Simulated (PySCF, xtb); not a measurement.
prop-1-ynylcyclopropane (C6H8), SMILES CC#CC1CC1.

GFN2-xTB (xtb) at its own geometry gives an orbital gap of 6.20 eV and a dipole moment of 0.22 D.

The structure is a stationary point at B3LYP-D3(BJ)/def2-SVP.

What does PBE/def2-TZVP (PySCF) give? (Estimate from the structure and the level; the computed values follow.)

gap 5.72 eV (levels -5.56 and 0.17 eV), dipole 0.15 D.
